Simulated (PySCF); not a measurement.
Species: C4H7NSi.
Numbering: `[CH2:1]=[N:2][SiH2:3][C:4]#[C:5][CH3:6]` (hydrogens: H7, H8 on C1; H9, H10 on Si3; H11, H12, H13 on C6)

A GFN2-xTB structure was refined with PySCF, PBE0-D3(BJ)/def2-SVP geometry optimisation, gas phase. Its GFN2-xTB values:

| coordinate | GFN2-xTB |
| --- | --- |
| C1=N2 | 1.255 Å |
| C1–H7 | 1.077 Å |
| C1–H8 | 1.089 Å |
| N2–Si3 | 1.716 Å |
| Si3–C4 | 1.897 Å |
| Si3–H9 | 1.463 Å |
| C4≡C5 | 1.178 Å |
| C5–C6 | 1.440 Å |
| C6–H11 | 1.100 Å |
| C1–N2–Si3 | 132.5° |
| N2–Si3–C4 | 116.2° |
| Si3–C4–C5 | 174.8° |
| C4–C5–C6 | 177.0° |

Problem. How do these coordinates change at the PBE0-D3(BJ)/def2-SVP level?

Solution. 
| coordinate | PBE0-D3(BJ)/def2-SVP (Å or °) | change |
| --- | --- | --- |
| Si3–C4 | 1.833 | -0.064 |
| C4≡C5 | 1.220 | +0.042 |
| N2–Si3 | 1.755 | +0.039 |
| C1–H7 | 1.112 | +0.035 |
| Si3–H9 | 1.489 | +0.026 |
| C1–H8 | 1.106 | +0.017 |
| C5–C6 | 1.451 | +0.011 |
| C1=N2 | 1.262 | +0.007 |
| C6–H11 | 1.101 | +0.001 |
| C1–N2–Si3 | 125.2 | -7.3 |
| N2–Si3–C4 | 112.6 | -3.6 |
| Si3–C4–C5 | 177.6 | +2.8 |
| C4–C5–C6 | 179.3 | +2.3 |

The energy falls by 24.0 kJ/mol over 7 energy and gradient evaluations, the largest force component goes from 0.1074 to 3.4e-04 Eh/bohr, and the atoms move by 0.158 Å rms after alignment. The bond that changes most is Si3–C4 (SiH2 silicon to alkyne carbon), which shortens by 0.064 Å. Bonds longer at the end by more than 0.005 Å: 10 of 12; shorter: 1. Rotational constants go from 6102, 1319, 1106 to 5835, 1389, 1145 MHz.

The run used 123 basis functions and 50 SCF cycles in all. The run took 36 s of wall time on one thread of an Arm Neoverse V2, shared host with 192 logical CPUs at a one-minute load of 76, and the process peaked at 0.50 GiB of memory.

PBE0-D3(BJ)/def2-SVP frequencies: not computed here. One conformer, not necessarily the lowest.

Shape of the structure used: `[CH2:1]=[N:2][SiH2:3][C:4]#[C:5][CH3:6]`: C1–N2–Si3–C4 0°.
